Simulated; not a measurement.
Nd V, configuration [Xe] 4f2. All-electron calculation, scalar-relativistic Kohn-Sham, OLYP, spin-unpolarised, spherical densities, finite nucleus; Fermi nuclear charge, rms radius 4.9123 fm. Program: a radial shooting solver on a logarithmic mesh with Libxc functionals.

Unscreened Slater integrals over Kohn-Sham orbitals (eV). Empty in this configuration: 5d.

integral,value
"F0(4f,4f)",27.980
"F2(4f,4f)",13.407
"F4(4f,4f)",8.4318
"F6(4f,4f)",6.0715
"F0(4f,5p)",18.472
"F2(4f,5p)",6.6873
"G2(4f,5p)",3.4293
"G4(4f,5p)",2.6975
"F0(4f,5s)",20.266
"G3(4f,5s)",3.9184
"F0(4f,4d)",31.019
"F2(4f,4d)",14.957
"F4(4f,4d)",9.5657
"G1(4f,4d)",17.665
"G3(4f,4d)",11.095
"G5(4f,4d)",7.8461
"F0(4f,5d)",14.792
"F2(4f,5d)",4.2608
"F4(4f,5d)",2.1784
"G1(4f,5d)",1.9563
"G3(4f,5d)",1.6662
"G5(4f,5d)",1.2933
"F0(5p,5p)",15.547
"F2(5p,5p)",8.4601
"F0(5p,5s)",16.424
"G1(5p,5s)",11.126
"F0(5p,4d)",19.278
"F2(5p,4d)",5.6992
"G1(5p,4d)",1.6194
"G3(5p,4d)",1.5892
"F0(5p,5d)",13.256
"F2(5p,5d)",6.6962
"G1(5p,5d)",7.9765
"G3(5p,5d)",4.9943
"F0(5s,5s)",17.525
"F0(5s,4d)",21.326
"G2(5s,4d)",2.3510
"F0(5s,5d)",13.731
"G2(5s,5d)",5.3180
"F0(4d,4d)",35.181
"F2(4d,4d)",17.929
"F4(4d,4d)",12.008
"F0(4d,5d)",15.230
"F2(4d,5d)",3.3963
"F4(4d,5d)",1.4904
"G0(4d,5d)",0.77344
"G2(4d,5d)",0.93675
"G4(4d,5d)",0.77723
"F0(5d,5d)",11.837
"F2(5d,5d)",6.2979
"F4(5d,5d)",4.2327

Derived for the open shells (J is the average intra-shell exchange parameter used in DFT+U). 4f: F4/F2 = 0.629, F6/F2 = 0.453, J = (286 F2 + 195 F4 + 250 F6)/6435 = 1.087 eV.

Time and hardware: the calculation behind this took 0.13 s of wall time on one thread (processor not recorded).
